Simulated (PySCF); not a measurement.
**Computed properties of B(H)(F)2(NH3) (BF2H4N), SMILES FBF.N (of its parts, which are bonded in the computed structure), neutral, multiplicity 1**

B(H)(F)2(NH3) (BF2H4N), SMILES FBF.N (of its parts, which are bonded in the computed structure), neutral, multiplicity 1. Coordinates come from a r2SCAN-D4/def2-SVP optimisation. Other conformers were not sampled. All values are computed for the isolated molecule unless a solvent is named; none is compared with measurement here.

**Structure.** The optimised structure has Cs symmetry. All 18 harmonic modes at r2SCAN-D4/def2-SVP (PySCF) are real, so it is a minimum.

**Vibrations.** The strongest infrared lines (harmonic, unscaled, degenerate partners summed) lie at 1300 cm⁻¹ (330 km/mol, B 60 %, H 30 %, F 9 %), 2486 cm⁻¹ (306 km/mol, H 92 %, B 8 %), 1147 cm⁻¹ (227 km/mol, H 57 %, B 32 %). The softest mode is at 138 cm⁻¹ and the zero-point energy is 36.5 kcal/mol.

**Electronic structure.** r2SCAN/def2-TZVPD (PySCF) places the frontier levels at -7.19 and -0.49 eV, a gap of 6.70 eV, and gives a dipole moment of 5.69 D and a mean polarisability of 30.4 bohr³.

**Excitations.** TDDFT-B3LYP/def2-SVPD (PySCF) has S1 at 6.78 eV (183 nm, f = 0.049, weak); the most intense of the 10 singlets computed lies at 8.60 eV (f = 0.11). T1 (TDA) is at 6.57 eV. No vertical singlet excitation falls in the visible range (under 3.1 eV).

**NMR.** GIAO shifts at PBE0/pcSseg-1 (PySCF) (non-relativistic, atoms alike by connectivity averaged): ¹H from 2.5 to 3.9 ppm against TMS; ¹⁹F at -170.0 ppm against CFCl3; ¹¹B at -12.5 ppm against BF3.
